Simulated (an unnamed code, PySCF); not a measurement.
Stretching the Ga1–H2 bond in GaH3Se (SMILES [GaH2][SeH]) (multiplicity 1 held, fragments rigid). Energies count from the point at 1.561 Å.
Geometry at that point (charge 0, multiplicity 1):
```xyz
5

Ga     0.275     0.011    -1.153
H     -0.804    -0.576    -2.117
H      1.662     0.604    -1.556
Se    -0.304    -0.028     1.114
H      0.957     0.590     1.552
```

Restricted levels (R-, RO-) in cc, def2 and unpolarised 6-31G sets keep to the state of the molecule at rest. U- levels take the lowest unrestricted solution at each point, which mixes spins at long bonds. Active spaces are followed from a long bond inwards. Levels need not reach the same state.

Correlated levels freeze the cores. Filled d and f shells under p-block atoms count as core. Rows in 3-21G carry no dispersion term and start afresh at each structure; the Pople sets are all-electron and without relativity.

Run with the unnamed code (Gaussian orbitals); PySCF for 3-21G rows.

```csv
level,energy at R = 4.996 Å (eV)
R-HF/3-21G,7.094
R-PBE/cc-pVTZ,4.542
U-PBE/cc-pVTZ,3.450
U-B3LYP/cc-pVTZ,3.563
R-wB97X-V/cc-pVTZ,6.276
R-SCS-MP2/cc-pVTZ,[?]
R-CCSD/cc-pVTZ,3.960
"SC-NEVPT2 on CASSCF(2,2)/cc-pVTZ",3.440
"FIC-MRCISD+Q on CASSCF(2,2)/cc-pVTZ",3.596
```

Q: Fill in the missing entries.

A: 
- R-SCS-MP2/cc-pVTZ, energy at R = 4.996 Å (eV): 4.703

Doubts at one or more of the structures used: a restricted determinant that unrestricted orbitals would lower (R-HF/3-21G, R-PBE/cc-pVTZ, R-wB97X-V/cc-pVTZ, R-SCS-MP2/cc-pVTZ, R-CCSD/cc-pVTZ); a spin-contaminated determinant (U-PBE/cc-pVTZ, U-B3LYP/cc-pVTZ); other coupled-cluster roots lie near (R-CCSD/cc-pVTZ); T1 above 0.05 (R-CCSD/cc-pVTZ). At this length R-CCSD ends too high (3.960 eV against 3.596 eV from FIC-MRCISD+Q), as do the other R- rows: this is a failure of these methods on a closed-shell reference as the bond breaks, not the bond's true energy.

The unnamed code is a first-principles code.
